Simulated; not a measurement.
`[SiH3]C[SiH2][TeH]` + `FC#CS` → `SC#C[TeH]` + `F[SiH2]C[SiH3]`  (formal exchange of groups at a Te–Si bond)

Isolated molecules relaxed with PBE0-D4/def2-TZVP; ΔE leaves out vibrations. CBS: MP2 limit from def2 TZ/QZ plus the TZ coupled-cluster correction, frozen cores. Elements past krypton have def2 core potentials. For Te outer-core shells are correlated without core-valence functions, which leaves a few kJ/mol of doubt a bond. One conformer a species, not always the lowest.

`[SiH3]C[SiH2][TeH]`:

Z-matrix (Å, degrees):
```
Si
C 1 1.878
H 1 1.484 2 110.7
H 1 1.489 2 109.8 3 119.9
H 1 1.488 2 110.3 3 -120.8
Si 2 1.867 1 114.5 3 81.1
H 2 1.096 1 109.2 3 -158.4
H 2 1.095 1 109.0 3 -41.8
Te 6 2.499 2 112.8 1 -49.0
H 6 1.486 2 110.4 1 66.1
H 6 1.486 2 111.0 1 -172.9
H 9 1.659 6 91.6 2 -62.3
```

`FC#CS`:

Cartesian coordinates in Å:
```
F 2.470 0.040 0.017
C 1.204 0.039 -0.104
C 0.010 0.036 -0.202
S -1.648 0.058 -0.490
H -2.036 -0.172 0.778
```

`SC#C[TeH]`:

```xyz
6

S    -1.736    0.604   -1.555
C    -0.433    0.293   -0.561
C     0.495    0.175    0.213
Te    2.158    0.015    1.318
H    -1.840   -0.621   -2.110
H     1.357   -0.466    2.694
```

`F[SiH2]C[SiH3]`:

Z-matrix (Å, degrees):
```
Si
C 1 1.854
F 1 1.604 2 109.3
H 1 1.484 2 112.0 3 118.5
H 1 1.484 2 110.7 3 -118.3
Si 2 1.877 1 115.3 3 53.0
H 2 1.097 1 107.4 3 173.8
H 2 1.095 1 109.5 3 -70.4
H 6 1.488 2 109.9 1 52.6
H 6 1.485 2 110.5 1 -67.5
H 6 1.487 2 110.3 1 172.2
```

| species | CCSD(T)/CBS(def2) energy (Eh) |
| --- | --- |
| `[SiH3]C[SiH2][TeH]` | -888.77343 |
| `FC#CS` | -574.15429 |
| `SC#C[TeH]` | -742.72190 |
| `F[SiH2]C[SiH3]` | -720.28443 |

Q: Work out ΔE.

A: ΔE = (-742.72190) + (-720.28443) − (-888.77343) − (-574.15429) = -0.07861 Eh = -206.4 kJ/mol.

Largest T1 diagnostic among the species: 0.013.

The D4 term adds +7.3 kJ/mol with B3LYP and +4.2 kJ/mol with PBE0; it sums over pairs of atoms, weighted by their polarisabilities, and B3LYP, whose exchange is more repulsive, gets the larger term.

B3LYP here is the variant with VWN-RPA as its local correlation; programs differ in this.

Wall times of runs on species here (5 to 12 atoms): PBE0-D4/def2-TZVP relaxation (4 runs), 11 s to 2.2 min each on 2 to 4 threads; PBE0-D4/def2-TZVP vibrational analysis (2 runs), 33 s to 1.8 min each on 2 threads. They ran on various AMD EPYC and Arm Neoverse processors. The hosts were shared with other jobs. The program was a development build.
